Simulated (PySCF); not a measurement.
NICS in rings of unrelated molecules.

NICS = −σ at a ghost point: NICS(0) at the centroid of the ring atoms, NICS(1) 1 Å to either side along the normal of their mean plane, zz for the tensor component along that normal. Level: GIAO PBE0/pcSseg-1 (PySCF, non-relativistic, gas phase) on the GFN2-xTB geometries, one conformer each. Atom numbers follow the mapped SMILES.

Problem. Order these rings by mean NICS(1)zz, lowest (most negative) first (ppm).
A. ring C4–C5–C6–C7–C8–C10 in `[CH2:1]=[CH:2][PH:3][c:4]1[cH:5][cH:6][cH:7][c:8]([CH3:9])[cH:10]1`
B. ring C2–C3–C4–C8–C9–P10 in `[CH3:1][c:2]1[cH:3][c:4]([CH:5]2[CH2:6][CH2:7]2)[cH:8][cH:9][p:10]1`
C. ring C3–Si4–C5–C6 in `[CH:1]#[C:2][C@@H:3]1[SiH2:4][CH:5]=[C:6]1[CH2:7][CH2:8][SiH3:9]`
D. ring C2–C3–C4–C5–P6–C8 in `[CH3:1][C@@H:2]1[CH2:3][CH2:4][CH2:5][P@H:6](=[O:7])[C@@H:8]1[SiH3:9]`
E. ring C3–C4–C5–C6–C7–N8 in `[CH3:1][P-:2][c:3]1[cH:4][cH:5][cH:6][cH:7][n:8]1` (charge -1)
F. ring P3–C5–C6–C7–C8 in `[CH3:1][CH2:2][P@@:3]1(=[O:4])[CH2:5][CH2:6][CH:7]=[C:8]1[O:9][CH3:10]`
G. ring C4–C5–C6–C7–C8–C9 in `[SiH3:1][CH2:2][SiH2:3][c:4]1[cH:5][cH:6][cH:7][cH:8][cH:9]1`

Solution. G (-28.7), A (-27.3), B (-24.5), E (-5.0), F (-1.8), C (2.9), D (4.0).

```csv
SMILES,ring,NICS(0),NICS(1),NICS(1)zz,HOMA,rms pucker (Å),ring atoms with four or more neighbours
[SiH3]C[SiH2]c1ccccc1,6-membered carbocycle; formal bonds all aromatic,-7.9,-11.3,-28.7,1.00,0.00,0
C=CPc1cccc(C)c1,6-membered carbocycle; formal bonds all aromatic,-8.3,-11.1,-27.3,1.00,0.00,0
Cc1cc(C2CC2)ccp1,6-membered ring with P; formal bonds all aromatic,-7.1,-10.2,-24.5,0.92,0.00,0
C[P-]c1ccccn1,6-membered ring with N; formal bonds all aromatic,2.0,-3.1,-5.0,0.90,0.00,0
CC[P@@]1(=O)CCC=C1OC,"5-membered ring with P; formal bonds 1 double, 4 single",-5.0,-3.7,-1.8,–,0.12,3
C#C[C@@H]1[SiH2]C=C1CC[SiH3],"4-membered ring with Si; formal bonds 1 double, 3 single",-0.1,-2.7,2.9,–,0.01,2
C[C@@H]1CCC[P@H](=O)[C@@H]1[SiH3],6-membered ring with P; formal bonds all single,-1.1,-1.6,4.0,–,0.27,6
```

NICS(0) gives another order. The isotropic NICS(1) gives another order. Over the 4 rings with a HOMA value its correlation coefficient with NICS(1)zz is -0.80. HOMA uses Krygowski's 1993 parameters; it is left out where a ring has a four-coordinate atom, a triple bond, no multiple bond or a kind of bond without parameters. NICS(1) and NICS(1)zz are means over the two faces.

Cost: 7 timed runs behind this (PBE0/pcSseg-1 NMR shielding; inputs of 15 to 24 atoms) took 51 s to 3.3 min of wall time each (median 80 s), on one thread of Arm Neoverse N1 or Intel Xeon Platinum 8488C (where recorded). Some machines were shared with other jobs.
